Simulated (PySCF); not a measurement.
# What moves σ(F)?

GIAO PBE0/pcSseg-1 on GFN2-xTB geometries (PySCF 2.14.0 with density-fitted response routines, gas phase, non-relativistic):

| SMILES | IAO charge (e) of F | σ(F) (ppm) |
| --- | --- | --- |
| F[SiH2]N[SiH2]CC[SiH3] | -0.541 | 374.0 |
| C[SiH2]N[SiH2]F | -0.542 | 373.6 |
| CNC[SiH2]N[SiH2]F | -0.543 | 375.7 |
| F[SiH2]N[SiH2]CC1CC1 | -0.542 | 370.8 |
| C=NC[SiH2]N[SiH2]F | -0.549 | 341.3 |

Task: Fit σ(F) as a line in the IAO charge of F. How well does it hold?

Result: σ = 2724.8 + 4338.8 x, with x in e; correlation +0.96, rms deviation 3.7 ppm, largest 6.9 ppm at `CNC[SiH2]N[SiH2]F`. A charge says how many electrons sit at the atom, not how easily they circulate, so such a line holds only within like compounds.

Task: A further member, `NCC[SiH2]N[SiH2]F`, has x = -0.542. What does the line predict, and what does the calculation give?

Result: The line gives 373.2 ppm; the calculation 376.0 ppm, a difference of 2.8 ppm, within the usual scatter of the fit.

Timing: 6 timed runs behind this (PBE0/pcSseg-1 NMR shielding; inputs of 13 to 20 atoms) needed 35 to 83 s of wall time each (median 64 s), on one thread of Arm Neoverse N1. The hosts were shared with other jobs.
